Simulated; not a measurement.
Reactions of CH5ClGeOS, SMILES `O[CH](Cl)[GeH2][SH]`.

Program: an electronic-structure code. Geometries: PBE0-D4/def2-TZVP. ΔE: electronic, gas phase. CCSD(T)/CBS is the MP2 limit (def2-TZVPP, def2-QZVPP) plus CCSD(T) − MP2 in def2-TZVPP, frozen cores. This one scheme is used for every species, atoms too. For atomizations the MP2-based limit and the directly extrapolated one differ by several kJ/mol either way, and by 10 to 25 for some Ge, Se and Sn compounds, so smaller differences from it don't rank the levels. DFT in def2-TZVPP. B3LYP here is the variant with VWN-RPA as its local correlation; programs differ in this. Open shells (•) are unrestricted, without spin–orbit coupling. Spin–orbit coupling would lower the free atoms: a little for C, Cl, O, S; clearly for Ge. For Br, Ge outer-core shells are correlated without core-valence functions, so the limit isn't a true one: a few kJ/mol of doubt a bond, and 10 to 20 or more in all where bonds break to atoms. Scalar relativity is left out up to krypton. One conformer a species, not always the lowest.

```csv
reaction,CCSD(T)/CBS(def2) (kcal/mol)
`O[CH](Cl)[GeH2][SH]` + ethane → `[CH3][GeH2][SH]` + `CC(O)Cl`,-8.0
`O[CH](Cl)[GeH2][SH]` + `O[SiH2]C1=NC1` → `[SH][GeH2][C]1=NC1` + `O[SiH2]C(O)Cl`,1.2
`O[CH](Cl)[GeH2][SH]` + ethylene → `C=CC(O)Cl` + `[SH][GeH3]`,?
`O[CH](Cl)[GeH2][SH]` + `P[SiH2]Cl` → `[PH2][GeH2][SH]` + `OC(Cl)[SiH2]Cl`,-2.6
`O[CH](Cl)[GeH2][SH]` + HBr → `OC(Cl)Br` + `[SH][GeH3]`,9.5
`O[CH](Cl)[GeH2][SH]` + HCl → `[SH][GeH2][CH](Cl)Cl` + H₂O,-1.9
`O[CH](Cl)[GeH2][SH]` + H₂ → `O[CH](Cl)[GeH3]` + H₂S,?
`O[CH](Cl)[GeH2][SH]` → C• + Cl• + Ge• + 5 H• + O• + S•,?
`O[CH](Cl)[GeH2][SH]` + Cl₂ → `[SH][GeH2][Cl]` + `OC(Cl)Cl`,-49.0
```

**Question.** Fill in the missing values. (Best estimate.)

**Answer.** The program gave: `O[CH](Cl)[GeH2][SH]` + ethylene → `C=CC(O)Cl` + `[SH][GeH3]`: +1.1 kcal/mol; `O[CH](Cl)[GeH2][SH]` + H₂ → `O[CH](Cl)[GeH3]` + H₂S: +7.8 kcal/mol; `O[CH](Cl)[GeH2][SH]` → C• + Cl• + Ge• + 5 H• + O• + S•: +756.6 kcal/mol.

Largest T1 diagnostic: 0.012, for `O[SiH2]C1=NC1`.

Wall times of runs on species here (2 to 10 atoms): PBE0-D4/def2-TZVPP single point (24 runs), 0.05 to 6 s each; PBE0-D4/def2-TZVP relaxation (24 runs), 0.15 s to 3.6 min each; MP2/def2-QZVPP single point (15 runs), 7.5 to 40 s each; PBE0-D4/def2-TZVP vibrational analysis (21 runs), 0.15 s to 3.4 min each. They ran on 2 to 4 threads of various AMD EPYC, Arm Neoverse and Intel Xeon processors (where recorded). Some hosts were shared with other jobs. The program was a development build.
